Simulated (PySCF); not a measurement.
**Polarisability and C₆ of Rn⁸⁴⁺ (radon, charge +84)**

1s2, closed-shell 1S. Calculation: PySCF 2.14, in an uncontracted even-tempered set (15 s from 290 bohr⁻², ratio 2.2; 7 p from 440 bohr⁻², ratio 2.4; 4 d from 1300 bohr⁻², ratio 2.4; 3 f from 2000 bohr⁻², ratio 2.4; 3 g from 3000 bohr⁻², ratio 2.4); the non-relativistic Hamiltonian (point nucleus). Coupled (time-dependent) response in atomic units; α is the mean over directions.

```csv
method,mean α (bohr³),C₆ (like pair),S(−4)
UHF,1.673e-07,6.583e-11,1.840e-14
PBE0,1.676e-07,6.597e-11,1.848e-14
```

S(−4) is the Cauchy moment in α(ω) = α(0) + S(−4) ω² + …

α(iu) at PBE0:

```csv
u (hartree),α(iu) (bohr³)
0,1.676e-07
300,1.659e-07
600,1.612e-07
1200,1.449e-07
1800,1.244e-07
2400,1.043e-07
3000,8.673e-08
4500,5.558e-08
6000,3.748e-08
9000,1.975e-08
15000,8.004e-09
```

A single London oscillator, α(iu) = α/(1 + u²/ω²), gives C₆ = (3/4) ω α². Matching the computed C₆ needs ω = 4 × 6.597e-11 / (3 × 1.676e-07²) = 3130 hartree.

For an ion, C₆ is the dispersion term alone; charge-induced terms of lower order in 1/R come first.

A non-relativistic calculation at this Z misses sizeable relativistic shifts.
